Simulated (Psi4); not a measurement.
lithium hydride (HLi), singlet, geometry from GFN2-xTB (such geometries of metal compounds can be far from the true shape).

Here is a job for Psi4.
```
memory 2 GB

molecule {
0 1
  Li   -0.00000000   -0.00000000   -0.34356182
  H     0.00000000    0.00000000    1.03068545
}

set basis 6-311g**

energy('pbe')
print_variables()
```

Q: Estimate the number of basis functions that PBE/6-311G** in Psi4 1.11 returns for this input.

A: 24

Q: Predict the dipole moment from PBE/6-311G**.

A: 5.25 D

Q: Give the total energy at the level PBE/6-311G**.

A: -8.0364 Eh
